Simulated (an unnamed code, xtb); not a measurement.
One start relaxed at several levels (xtb for GFN2-xTB, else the unnamed code in def2-TZVP; the unnamed code runs restricted): S4Si, start arrangement: square pyramid, atoms in the order S-S-S-Si-S.

```xyz
5

S     -0.1693     0.8906    -1.1996
S     -1.4914     0.0600     0.1820
S     -0.0137    -1.2785     0.7913
Si     1.3084    -0.4479    -0.5903
S      0.3659     0.7757     0.8165
```
Charge 0, spin multiplicity 1.

Bonds are judged by distance (1.2 times the sum of covalent radii, 1.32 for bridging hydrogen, 1.5 where pieces are held stiffly; atoms across a flat four-ring of two O, N, S or halogen bridges, and doubly bridged s-block atoms, are not joined).

```
level        first stationary point  lowering from it (kcal/mol)                                                                        final structure  point group  S–S bonds (Å)  S–Si bonds (Å)  lowest mode (cm⁻¹)  rough cost (core-s, shared machine)
-----------  ----------------------  ---------------------------  -------------------------------------------------------------------------------------  -----------  -------------  --------------  ------------------  -----------------------------------
GFN2-xTB                    minimum                          0.0  planar, 5 bonds (1 S with 1 neighbour, 3 S with 2 neighbours, 1 Si with 3 neighbours)          C2v          2.104  1.983 to 2.159                  69                                    -
PBE0-D3(BJ)                 minimum                          0.0  planar, 5 bonds (1 S with 1 neighbour, 3 S with 2 neighbours, 1 Si with 3 neighbours)          C2v          2.091  1.929 to 2.101                 107                                  200
```

The multiplicity was held at 1; other spin states were not compared, and one may lie lower.
